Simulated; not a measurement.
C2H4BFO2 can be A, `COC1OB1F`, or B, `OC1COB1F`.

Isolated molecules relaxed with PBE0-D4/def2-TZVP; ΔE leaves out vibrations. CBS: MP2 limit from def2 TZ/QZ plus the TZ coupled-cluster correction, frozen cores. Functionals use def2-TZVPP. B3LYP here is the variant with VWN-RPA as its local correlation; programs differ in this. One conformer a species, not always the lowest.

(1) Which is lower in electronic energy at CCSD(T)/CBS, and by how much? (Estimate.)

(2) Give E(B) − E(A) in kJ/mol with CCSD(T)/def2-TZVPP, B3LYP-D4, B2PLYP, MP2/def2-TZVPP, ωB97M-V, PBE0-D4, PBE-D4. (Estimate.)

Largest T1 diagnostic: 0.014.

Results:

(1) The calculation gave: B, by 88.8 kJ/mol.

(2) Computed: CCSD(T)/def2-TZVPP -86.7, B3LYP-D4 -75.0, B2PLYP -76.9, MP2/def2-TZVPP -85.3, ωB97M-V -87.3, PBE0-D4 -87.6, PBE-D4 -73.4. None reverses the order clearly.

In def2-TZVPP, CCSD(T) changes the Hartree–Fock value by +8.3 kJ/mol (the triples alone add +4.7 kJ/mol) and MP2 changes it by +9.7 kJ/mol. From PBE to PBE0 (25 % exact exchange), in def2-TZVPP and without D4, E(B) − E(A) moves by −14.4 kJ/mol.

Wall times of runs on species here (10 atoms): PBE-D4/def2-TZVPP single point (2 runs), 1.4 to 2.2 s each; CCSD(T)/def2-TZVPP single point (2 runs), 43 s to 3.1 min each. They ran on 4 threads of Arm Neoverse V1 or Intel Xeon 6975P-C. The hosts were shared, so the times are rough. The program was a development build.
